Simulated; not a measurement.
Exchange energies: the exact (Fock) value of the Kohn-Sham orbitals and density-functional approximations, as 100 (|E| - |E exact|)/|E exact|, negative where the magnitude is too small. Species: In3+ [Kr] 4d10; Rh4+ [Kr] 4d5; Lr+ [Rn] 5f14 7s2; Pb3+ [Xe] 4f14 5d10 6s1. All-electron calculation, non-relativistic Kohn-Sham, r2SCAN, spin-polarised, spherical densities, point nucleus; meta-GGA in the generalised Kohn-Sham scheme. Program: a radial shooting solver on a logarithmic mesh with Libxc functionals. Every spin shell is full or empty, so the densities are truly spherical. Functionals are evaluated on that one density, not self-consistently.

| functional | In3+ | Rh4+ | Lr+ | Pb3+ |
|---|---|---|---|---|
| exact (hartree) | -153.222 | -132.667 | -519.692 | -358.502 |
| LDA | -4.96 | -5.17 | -3.36 | -3.79 |
| B88 | -0.03 | -0.03 | +0.08 | +0.04 |
| PBE | -0.48 | -0.50 | -0.31 | -0.37 |
| AM05 | -4.60 | -4.78 | -3.21 | -3.59 |
| SOGGA | -2.35 | -2.44 | -1.60 | -1.81 |
| B86b | -0.06 | -0.06 | 0.00 | -0.03 |
| G96 | +0.30 | +0.28 | +0.50 | +0.44 |
| TASK | -2.24 | -2.30 | -1.64 | -1.80 |
| MVS | +0.07 | +0.05 | +0.05 | +0.08 |

Timing: 4 timed runs behind this took 0.2 to 0.37 s of wall time each, on one thread (processor not recorded).
